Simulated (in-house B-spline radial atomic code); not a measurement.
Response of No III (No2+) as one setting changes: the share of exact exchange in a PBE hybrid. A dash marks a strongly mixed or unbound state. Computed with an all-electron radial atomic-structure program (B-spline basis): linear response of the closed shell [Rn] 5f14 with the functional's adiabatic kernel; scalar-relativistic (spin-free one-electron X2C), finite nucleus, no spin-orbit coupling, no double excitations, S, P, D and F terms only; shells from n = 4 respond. Only terms of natural parity with L up to 3 were computed.

Spin-orbit coupling is strong here, so these LS terms don't match observed levels.

```json
{"share of exact exchange in a PBE hybrid": "0", "lowest 1P (eV)": "5f → 6d 9.145", "lowest 3P, Tamm-Dancoff (eV)": "5f → 6d 7.376", "minus highest occupied level (eV)": "20.727", "α (bohr³)": "8.762"}
{"share of exact exchange in a PBE hybrid": "0.1", "lowest 1P (eV)": "?", "lowest 3P, Tamm-Dancoff (eV)": "?", "minus highest occupied level (eV)": "?", "α (bohr³)": "?"}
{"share of exact exchange in a PBE hybrid": "0.2", "lowest 1P (eV)": "5f → 6d 9.520", "lowest 3P, Tamm-Dancoff (eV)": "5f → 6d 7.615", "minus highest occupied level (eV)": "22.518", "α (bohr³)": "8.517"}
{"share of exact exchange in a PBE hybrid": "0.3", "lowest 1P (eV)": "5f → 6d 9.699", "lowest 3P, Tamm-Dancoff (eV)": "5f → 6d 7.728", "minus highest occupied level (eV)": "23.427", "α (bohr³)": "8.406"}
{"share of exact exchange in a PBE hybrid": "0.4", "lowest 1P (eV)": "5f → 6d 9.871", "lowest 3P, Tamm-Dancoff (eV)": "5f → 6d 7.838", "minus highest occupied level (eV)": "24.346", "α (bohr³)": "8.301"}
{"share of exact exchange in a PBE hybrid": "0.5", "lowest 1P (eV)": "5f → 6d 10.038", "lowest 3P, Tamm-Dancoff (eV)": "5f → 6d 7.944", "minus highest occupied level (eV)": "25.274", "α (bohr³)": "8.203"}
{"share of exact exchange in a PBE hybrid": "0.6", "lowest 1P (eV)": "5f → 6d 10.199", "lowest 3P, Tamm-Dancoff (eV)": "5f → 6d 8.047", "minus highest occupied level (eV)": "26.211", "α (bohr³)": "8.111"}
{"share of exact exchange in a PBE hybrid": "0.7", "lowest 1P (eV)": "?", "lowest 3P, Tamm-Dancoff (eV)": "?", "minus highest occupied level (eV)": "?", "α (bohr³)": "?"}
{"share of exact exchange in a PBE hybrid": "0.8", "lowest 1P (eV)": "5f → 6d 10.503", "lowest 3P, Tamm-Dancoff (eV)": "5f → 6d 8.245", "minus highest occupied level (eV)": "28.110", "α (bohr³)": "7.941"}
{"share of exact exchange in a PBE hybrid": "0.9", "lowest 1P (eV)": "5f → 6d 10.647", "lowest 3P, Tamm-Dancoff (eV)": "5f → 6d 8.340", "minus highest occupied level (eV)": "29.072", "α (bohr³)": "7.863"}
{"share of exact exchange in a PBE hybrid": "1", "lowest 1P (eV)": "5f → 6d 10.786", "lowest 3P, Tamm-Dancoff (eV)": "5f → 6d 8.432", "minus highest occupied level (eV)": "30.04", "α (bohr³)": "7.789"}
```

**Question.** What belongs in the row for 0.7?

**Answer.** lowest 1P (eV): 5f → 6d 10.354; lowest 3P, Tamm-Dancoff (eV): 5f → 6d 8.148; minus highest occupied level (eV): 27.156; α (bohr³): 8.023.

**Question.** What belongs in the row for 0.1?

**Answer.** lowest 1P (eV): 5f → 6d 9.335; lowest 3P, Tamm-Dancoff (eV): 5f → 6d 7.497; minus highest occupied level (eV): 21.618; α (bohr³): 8.636.

Run times: 3 timed runs behind this needed 4.5 to 5.8 s of wall time each, on one thread of AMD EPYC 9R45 (Zen 5). The hosts were shared with other jobs, which can slow a run.
